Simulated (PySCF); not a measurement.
A GIAO shielding run with PySCF 2.14.0 with density-fitted response routines (density fitting, non-relativistic, gas phase) on SMILES CC/C=C\C(=O)O, C$_{5}$H$_{8}$O$_{2}$:

```
{"job": {"kind": "nmr", "xc": "PBE0", "basis": "pcSseg-1"}, "charge": 0, "multiplicity": 1}
C     -1.999348     0.696635     0.054970
C     -0.920715    -0.215026     0.646296
C     -0.198063    -0.925852    -0.444298
C      1.079805    -0.823762    -0.810651
C      2.153786     0.001830    -0.241894
O      3.289929    -0.034552    -0.651820
O      1.810375     0.822079     0.767971
H     -2.694198     0.127602    -0.559187
H     -1.541932     1.464436    -0.564239
H     -2.557193     1.180844     0.852356
H     -0.236985     0.371781     1.253563
H     -1.402104    -0.962878     1.283335
H     -0.825098    -1.598629    -1.019694
H      1.443141    -1.414825    -1.641121
H      2.594186     1.318307     1.052503
```

Hardware: 1 thread of an x86-64 server CPU, shared host. The job also computes population analyses, field gradients.

Problem. How large is the calculation?

Solution. 54 electrons, 159 basis functions and 821 auxiliary functions.

Problem. How long does it take?

Solution. 27 s of wall time, with 14 SCF cycles and 5 response iterations. Times on a shared host scatter by some tens of per cent.
